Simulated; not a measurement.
CH$_{2}$BNOS, SMILES `SB1N=CO1`. Charge 0, multiplicity 1.

```csv
atom,x (Å),y (Å),z (Å)
S1,1.3382,1.2744,1.1848
B2,0.3407,0.2259,0.1660
N3,-1.0757,-0.2367,0.1432
C4,-0.6063,-0.8279,-0.8851
O5,0.7392,-0.4940,-1.0093
H6,0.3224,1.5549,2.0194
H7,-1.0584,-1.4966,-1.6191
```

(1) What are the harmonic wavenumbers in cm⁻¹ at PBE0-D4/def2-TZVP (finite differences of forces, unscaled)? (An estimate is asked.)

(2) Is this a minimum?

(3) Give the ideal-gas thermochemistry at 298.15 K and 1 bar (rigid rotor, harmonic oscillator; point group Cs, symmetry number 1).

(4) Rotational constants (cm⁻¹)?

Answers

(1) The calculation gave: 127, 258, 396, 478, 607, 721, 843, 957, 993, 1116, 1244, 1341, 1629, 2713, 3150.

(2) Yes, all 15 modes are real.

(3) Zero-point energy 99.1 kJ/mol; H(298) − E = 114.7 kJ/mol; entropy 303.7 J/(mol·K), of which translation 164.5, rotation 107.4, vibration 31.7; G(298) − E = 24.2 kJ/mol.

(4) 0.4582, 0.09469, 0.07847.

Wall-clock times of runs on this molecule (7 atoms): PBE0-D4/def2-TZVP relaxation, 35 s; PBE0-D4/def2-TZVP vibrational analysis, 1.8 min. They ran on 2 threads of Arm Neoverse V1. The hosts were shared, so the times are rough. The program was a development build.
